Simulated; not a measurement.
Values are calculated unless marked as measured or tabulated.
Ionisation ladder of iridium, from Ir49+ to Ir53+. Each ion is in the ground configuration listed by NIST, and IE = E(next ion) - E(this ion). Code: a radial shooting solver on a logarithmic mesh with Libxc functionals. Model: scalar-relativistic Kohn-Sham, r2SCAN, spin-polarised, spherical densities, finite nucleus; open shells are filled with parallel spins first (spin-orbit coupling, left out, can overturn this in heavy ions); meta-GGA in the generalised Kohn-Sham scheme; Fermi nuclear charge, rms radius 5.4032 fm.

species  configuration  E (hartree)  IE, Delta-SCF (eV)  IE, NIST (eV)    kind  error (eV)
Ir49+        [Ar] 3d10  -16061.5579              4579.8           4540  theory       +39.8
Ir50+         [Ar] 3d9  -15893.2541              4711.2           4668  theory       +43.2
Ir51+         [Ar] 3d8  -15720.1193              4843.4           4806  theory       +37.4
Ir52+         [Ar] 3d7  -15542.1264              4976.2           4952  theory       +24.2
Ir53+         [Ar] 3d6  -15359.2541              5109.3           5092  theory       +17.3

Reference values: NIST Atomic Spectra Database (exp. = measured, semi-emp. = semi-empirical, theory = theoretical value adopted there). The ionisation energy per charge of the ion left behind rises most, in proportion, at Ir50+ ([Ar] 3d9), from 91.596 to 92.377 eV. Open shells are spherical and high-spin; term and fine-structure splittings are not resolved. Spin-orbit splitting is averaged out at the scalar-relativistic level.

Timing: 6 timed runs behind this took 0.11 to 3.4 s of wall time each (median 0.14 s), on one thread (processor not recorded).
